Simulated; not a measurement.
`BC1CC1`, 11 atoms. Charge 0, multiplicity 1. All runs use 2 threads of an Arm Neoverse V1 on a shared host. Correlated methods freeze the cores.

(1) Give the basis size and wall time and peak host memory of each of these runs. RKS PBE0-D4/def2-TZVPP energy; RKS ωB97M-V/def2-SVP energy; RKS r2SCANh-D4/def2-TZVPP energy; RKS ωB97M-V/def2-QZVPP energy; RHF-CCSD(T)/def2-SVP energy; RKS PBE-QIDH (frozen core)/def2-TZVPP energy; RKS PBE0-D4/def2-TZVP relaxation (6 steps); RHF-MP2/def2-QZVPP energy; RKS PBE0-D4/def2-SVP energy; direct RPA on PBE orbitals/def2-TZVPP energy; RKS PBE0-D4/def2-TZVP frequencies; RKS HSE06 (plane-wave form)-D4/def2-TZVPP energy. (An estimate is asked.)

Answers

(1) The program gave: Other jobs shared the machine, so times are rough.

| level | job | functions | wall time | peak host memory (GiB) |
| --- | --- | --- | --- | --- |
| RKS PBE0-D4/def2-SVP | energy | 91 | 1.3 s | 0.39 |
| RKS PBE0-D4/def2-TZVPP | energy | 222 | 3.2 s | 0.38 |
| RKS HSE06 (plane-wave form)-D4/def2-TZVPP | energy | 222 | 3.5 s | 0.41 |
| RHF-CCSD(T)/def2-SVP | energy | 91 | 3.8 s | 0.39 |
| RKS ωB97M-V/def2-SVP | energy | 91 | 4.4 s | 0.39 |
| RKS r2SCANh-D4/def2-TZVPP | energy | 222 | 6 s | 0.4 |
| RKS PBE-QIDH (frozen core)/def2-TZVPP | energy | 222 | 6 s | 0.49 |
| direct RPA on PBE orbitals/def2-TZVPP | energy | 222 | 7 s | 0.49 |
| RKS PBE0-D4/def2-TZVP | relaxation (6 steps) | 166 | 23 s | 0.33 |
| RKS ωB97M-V/def2-QZVPP | energy | 438 | 24 s | 1.4 |
| RHF-MP2/def2-QZVPP | energy | 438 | 28 s | 2.5 |
| RKS PBE0-D4/def2-TZVP | frequencies | 166 | 2.6 min | 0.39 |
